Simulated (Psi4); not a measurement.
Here is a job for Psi4.
```
memory 2 GB

molecule {
-1 1
F     0.89078177    0.53153739   -0.92508546
B    -0.00000000   -0.00000000   -0.00000000
F    -0.83024292   -0.91871079   -0.63124832
F     0.70834924   -0.63533727    1.01311163
F    -0.76888809    1.02251067    0.54322215
}

set {
  basis def2-svp
  freeze_core true
}

energy('ccsd(t)')
print_variables()
```

Problem. What is the computed total energy (CCSD(T)/def2-SVP run with Psi4)?

Solution. -423.242450 Ha

Problem. What is the computed nuclear repulsion energy (CCSD(T)/def2-SVP)?

Solution. 181.8425 Eh

Problem. What is the computed number of basis functions (CCSD(T)/def2-SVP)?

Solution. 70

Problem. What is the computed MP2 correlation energy (CCSD(T)/def2-SVP)?

Solution. -0.8261 Eh

Problem. Give the coupled-cluster correlation energy (without the perturbative part) at the level CCSD(T)/def2-SVP.

Solution. -0.8362 Eh
